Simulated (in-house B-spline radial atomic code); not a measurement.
# Rf7+: [Xe] 4f14 5d10 5f12 6s1 6p6 (with a hole in an inner shell)

Computed with a radial B-spline atomic code at the basis-set limit: Dirac-Hartree-Fock, average of configuration, Fermi nucleus of rms radius 5.95324 fm.

Effective charges: Z_r = [3n² - l(l+1)]/(2<r>) from the radius, Z_e = n√(-2ε) from the energy, and Slater's rules. Values are occupation-weighted means over j. An effective charge above Z reflects the relativistic contraction of the inner shells.

```tsv
shell	electrons	ε (eV)	<r> (bohr)	Z_r	Z_e	Slater
1s	2	-158170	0.01124	133.40	107.82	103.70
2s	2	-31331	0.04624	129.76	95.97	99.85
2p	6	-25540	0.04466	111.95	86.65	99.85
3s	2	-8382.9	0.1213	111.28	74.47	92.75
3p	6	-6774.6	0.1273	98.21	66.94	92.75
3d	10	-5305.5	0.1188	88.37	59.24	82.85
4s	2	-2411.4	0.2612	91.90	53.25	76.25
4p	6	-1873.8	0.2836	81.09	46.94	76.25
4d	10	-1324.8	0.2962	70.90	39.47	64.85
4f	14	-832.89	0.2851	63.15	31.30	53.45
5s	2	-667.95	0.5296	70.81	35.03	46.35
5p	6	-488.95	0.5947	61.38	29.97	46.35
5d	10	-295.18	0.6866	50.25	23.29	32.85
6s	1	-185.86	1.11	48.67	22.18	16.40
6p	6	-131.2	1.319	40.19	18.63	16.40
5f	12	-125.88	0.8683	36.28	15.21	22.15
```

The least bound orbital is 6p3/2 at -122.3 eV, and it is also the most diffuse (<r> = 1.383 bohr). The part-filled 6s shell lies below the filled 6p shell in orbital energy.

Spin-orbit splittings of the orbital energies (j = l + 1/2 above j = l - 1/2 when positive): 2p 7198 eV, 3p 1725 eV, 3d 318.3 eV, 4p 481.5 eV, 4d 83.76 eV, 4f 23.5 eV, 5p 128.3 eV, 5d 19.44 eV, 6p 26.8 eV, 5f 3.423 eV.

For the 1s electron the small component carries 17.1 % of the norm, the zero-frequency Breit interaction raises the level by 794 eV, self-energy by 590.1 eV, and vacuum polarisation lowers it by 179.7 eV.

The calculation behind this needed 1.3 s (wall time) on one thread (processor not recorded).
